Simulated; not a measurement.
`CC[NH][GeH3]` + `N=C1O[SiH2]1` → `[GeH3]/[N]=C1\O[SiH2]1` + `CCN` at 700 K and 1 bar (ligand exchange at a Ge–N bond).

Gas-phase electronic energies from the program, PBE0-D4/def2-TZVP geometries. CBS: MP2 limit from def2 TZ/QZ plus the TZ coupled-cluster correction, frozen cores. For Ge outer-core shells are correlated without core-valence functions, which leaves a few kJ/mol of doubt a bond. Scalar relativity is left out up to krypton. Each species was taken in one conformer, which may not be the lowest.

| species | CCSD(T)/CBS energy (Eh) | H − E (kJ/mol) | S (J/(mol·K)) |
| --- | --- | --- | --- |
| `CC[NH][GeH3]` | -2212.32878 | 359.4 | 466.0 |
| `N=C1O[SiH2]1` | -458.76323 | 160.5 | 362.6 |
| `[GeH3]/[N]=C1\O[SiH2]1` | -2536.08022 | 222.6 | 483.1 |
| `CCN` | -135.01652 | 298.7 | 354.6 |

H − E and S are ideal-gas, rigid-rotor, harmonic terms from PBE0-D4/def2-TZVP, for one conformer and one mirror image of each species. 1 Eh = 2625.50 kJ/mol, R = 8.31446 J/(mol·K).

Task: By hand: ΔE, ΔH, ΔS and ΔG.

Result: ΔE = (-2536.08022) + (-135.01652) − (-2212.32878) − (-458.76323) = -0.00473 Eh = -12.4 kJ/mol. Δ(H − E) = 222.6 + 298.7 − 359.4 − 160.5 = 1.4, so ΔH = -11.0 kJ/mol. ΔS = 483.1 + 354.6 − 466.0 − 362.6 = 9.1 J/(mol·K). ΔG = -11.0 − 700 × (9.1)/1000 = -17.4 kJ/mol.

Task: By hand: the equilibrium constant, and the temperature at which ΔG would vanish if ΔH and ΔS stayed fixed.

Result: log₁₀ K = −ΔG/(RT ln 10) = 1.3. ΔH and −TΔS have one sign here, so there is no such temperature.

TΔS isn't small against ΔH here. A doubt of 5 kJ/mol in ΔE shifts log₁₀ K by 0.4 here. Other conformers and mirror images would add mixing entropy, several J/(mol·K) or more a flexible species. Modes under 60 cm⁻¹, often nearly free rotors, make the harmonic entropy too high. These are equilibria of isolated gas molecules and say nothing of rates. Largest T1 diagnostic: 0.017 (customary marks: 0.02 for closed shells, 0.045 for open ones).

ΔS is within the doubt of such terms, so its sign, and with it that verdict, could turn.

Wall times of runs on species here (7 to 13 atoms): PBE0-D4/def2-TZVP relaxation (4 runs), 7.5 to 44 s each on 2 to 4 threads, plus one NVIDIA H100 GPU for one of the runs; PBE0-D4/def2-TZVP vibrational analysis (4 runs), 47 s to 3.2 min each on 2 to 4 threads, plus one NVIDIA H100 GPU for one of the runs. They ran on AMD EPYC 7R13 or Arm Neoverse V2 (where recorded). Some hosts and some GPUs were shared with other jobs. The program was a development build.
